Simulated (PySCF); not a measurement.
Intended: methyl formate (C2H4O2), singlet, geometry from GFN2-xTB, WB97X/pcseg-1 run with PySCF.

PySCF was given this input:
```python
from pyscf import gto, scf, dft

mol = gto.M(
    atom='''
C    -0.91982122   -0.08309295    0.01210331
O    -0.73577669   -1.26344773    0.02384941
O     0.00784141    0.85748876   -0.01005908
H    -1.91236445    0.39813516    0.01878171
C     1.36046002    0.40713364   -0.02142447
H     1.98017944    1.29959769   -0.01906713
H     1.56131876   -0.20366968    0.86058411
H     1.55051574   -0.19063563   -0.91469422
''',
    basis='pcseg-1',
    verbose=4,
)

mf = dft.RKS(mol)
mf.xc = 'wb97x'
mf.disp = 'd3-bj'
mf.kernel()
```

Output, abridged:

```
number of shells = 20
number of NR pGTOs = 128
number of NR cGTOs = 76
basis = pcseg-1
ecp = {}

******** <class 'pyscf.dft.rks.RKS'> ********
method = RKS
initial guess = minao
damping factor = 0
level_shift factor = 0
DIIS = <class 'pyscf.scf.diis.CDIIS'>
diis_start_cycle = 1
diis_space = 8
diis_damp = 0
SCF conv_tol = 1e-09
SCF conv_tol_grad = None
SCF max_cycles = 50
direct_scf = True
direct_scf_tol = 1e-13
XC library pyscf.dft.libxc version 7.1.2
    S. Lehtola, C. Steigemann, M. J. T. Oliveira, and M. A. L. Marques,  SoftwareX 7, 1–5 (2018)
XC functionals = wb97x
    J.-D. Chai and M. Head-Gordon,  J. Chem. Phys. 128, 084106 (2008)
radial grids:
    Treutler-Ahlrichs [JCP 102, 346 (1995); DOI:10.1063/1.469408] (M4) radial grids

becke partition: Becke, JCP 88, 2547 (1988); DOI:10.1063/1.454033
pruning grids: <function nwchem_prune>
grids dens level: 3
symmetrized grids: False
atomic radii adjust function: <function treutler_atomic_radii_adjust>
small_rho_cutoff = 0
Set gradient conv threshold to 3.16228e-05
Initial guess from minao.
tot grids = 95632
Traceback (most recent call last):
  File "input.py", line 21, in <module>
  File "<string>", line 2, in kernel
  File "site-packages/pyscf/scf/hf.py", line 2099, in scf
  File "site-packages/pyscf/scf/hf.py", line 133, in kernel
  File "site-packages/pyscf/scf/hf.py", line 311, in energy_tot
  File "site-packages/pyscf/scf/dispersion.py", line 256, in check_disp
ValueError: Unknown dispersion version d3-bj.
```

Task: What went wrong, and how is it mended?

Result: The dispersion key is misspelt. The program stops before any SCF cycle: `ValueError: Unknown dispersion version d3-bj.`. Mend: drop it, as the mended run does, or spell it d3bj.
```diff
 mf.xc = 'wb97x'
-mf.disp = 'd3-bj'
 mf.kernel()
```
The mended run converges to -228.96279 Eh.
